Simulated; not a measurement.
Consider the formal hydrolysis of the Si–F bond: `F[Si]1([SiH3])CC1` + H₂O → `O[Si]1([SiH3])CC1` + H–F.

Calculated with an electronic-structure code (gas phase, PBE0-D4/def2-TZVP geometries, no zero-point term in ΔE). CCSD(T)/CBS adds triple-zeta CCSD(T) − MP2 to the extrapolated MP2 energy (def2 sets, frozen cores). This one scheme is used for every species. DFT in def2-TZVPP. B3LYP here is the variant with VWN-RPA as its local correlation; programs differ in this. Each species was taken in one conformer, which may not be the lowest.

| level | ΔE (kJ/mol) | difference from CCSD(T)/CBS |
| --- | --- | --- |
| PBE-D4 | 40.8 | 0.7 |
| r2SCAN-D4 | 43.5 | 3.4 |
| PBE0-D4 | 39.2 | -0.9 |
| B3LYP-D4 | 42.2 | 2.1 |
| ωB97M-V | 41.7 | 1.6 |
| B2PLYP | 42.7 | 2.6 |
| PBE | 43.4 | 3.3 |
| r2SCAN | 44.2 | 4.1 |
| PBE0 | 41.5 | 1.4 |
| B3LYP | 46.2 | 6.1 |
| CCSD/def2-TZVPP | 39.6 | -0.5 |
| CCSD(T)/def2-TZVPP | 38.3 | -1.8 |
| HF/def2-QZVPP | 47.2 | 7.1 |
| SCS-MP2/def2-QZVPP | 40.0 | -0.1 |
| MP2/CBS(def2) | 37.5 | -2.6 |
| CCSD/CBS(def2) | 41.4 | 1.3 |
| CCSD(T)/CBS | 40.1 | 0 |

Largest T1 diagnostic among the species: 0.012.

In def2-TZVPP, CCSD(T) changes the Hartree–Fock value by −7.5 kJ/mol (the triples alone add −1.2 kJ/mol) and MP2 changes it by −10.1 kJ/mol. The D4 term adds −4.0 kJ/mol with B3LYP and −2.2 kJ/mol with PBE0; it sums over pairs of atoms, weighted by their polarisabilities, and B3LYP, whose exchange is more repulsive, gets the larger term.

CCSD(T)/CBS has its own doubt, a few kJ/mol and more with outer-core shells, so smaller differences from it don't rank the levels.

Wall times of runs on species here (2 to 13 atoms): B97M-V/def2-TZVPP single point (3 runs), 0.45 to 13 s each; PBE-D4/def2-TZVPP single point (4 runs), 0.2 to 3.5 s each; wB97M-V/def2-TZVPP single point (4 runs), 0.55 to 16 s each; CCSD(T)/def2-TZVPP single point (4 runs), 0.25 s to 4 min each. They ran on 2 to 4 threads of Arm Neoverse V1 or Arm Neoverse V2 (where recorded). Some hosts were shared, so the times are rough. The program was a development build.
